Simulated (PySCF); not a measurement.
Substituent effects on chemical shifts

Parent skeleton `[CH2:1]=[C:2]1[CH:3]=[CH:4][C:5]1=[CH2:6]`; one hydrogen on atom 1 is replaced by X. Hydrogens on one atom are averaged.

Theoretical values (PySCF 2.14): GIAO PBE0/pcSseg-1 shieldings, GFN2-xTB structure. One computed conformer, non-relativistic, no solvent.

δ = σ(ref) − σ, references computed at the same level: ¹³C (σref 186.93) and ¹H (σref 31.72) against TMS.

Parent (X = H): C1 100.5, C2 156.2, C3 155.7, C4 155.7, C5 156.2, C6 100.5, H(C1) 5.03, H(C3) 7.22, H(C4) 7.22 ppm. Effects are Δδ = δ(X) − δ(H), positive for deshielding.

Q: Give Δδ (ppm) for X = N=CH2, OCOCH3, CH2CN, CCl3, NHCOCH3.

A: 
| X | SMILES | C1 | C2 | C3 | C4 | C5 | C6 | H(C1) | H(C3) | H(C4) |
| --- | --- | --- | --- | --- | --- | --- | --- | --- | --- | --- |
| N=CH2 | C=N/C=C1\C=CC1=C | +28.6 | -1.8 | +0.3 | +0.2 | -1.2 | +0.3 | +1.57 | +0.54 | +0.02 |
| OCOCH3 | C=C1C=C/C1=C/OC(C)=O | +27.6 | -23.1 | -4.6 | -5.2 | -3.5 | +5.2 | +2.62 | -0.15 | -0.32 |
| CH2CN | C=C1C=C/C1=C/CC#N | +10.6 | -4.7 | -0.1 | +0.7 | -1.3 | +3.8 | +0.28 | -0.04 | +0.00 |
| CCl3 | C=C1C=C/C1=C\C(Cl)(Cl)Cl | +24.7 | +1.7 | -0.5 | +5.4 | -2.3 | +1.8 | +1.31 | +0.52 | +0.28 |
| NHCOCH3 | C=C1C=C/C1=C/NC(C)=O | +16.0 | -29.6 | -0.4 | -9.9 | -0.1 | +0.2 | +1.88 | -0.06 | -0.52 |

Q: Which position responds most, and to which substituents?

A: C2: from -29.6 ppm with NHCOCH3 to +1.7 ppm with CCl3.

Cost: 6 timed runs behind this (PBE0/pcSseg-1 NMR shielding; inputs of 12 to 19 atoms) took 17 to 83 s of wall time each (median 36 s), on one thread of Arm Neoverse V1 or Intel Xeon at 2.5 GHz (where recorded). Some hosts were shared with other jobs, which can slow a run.
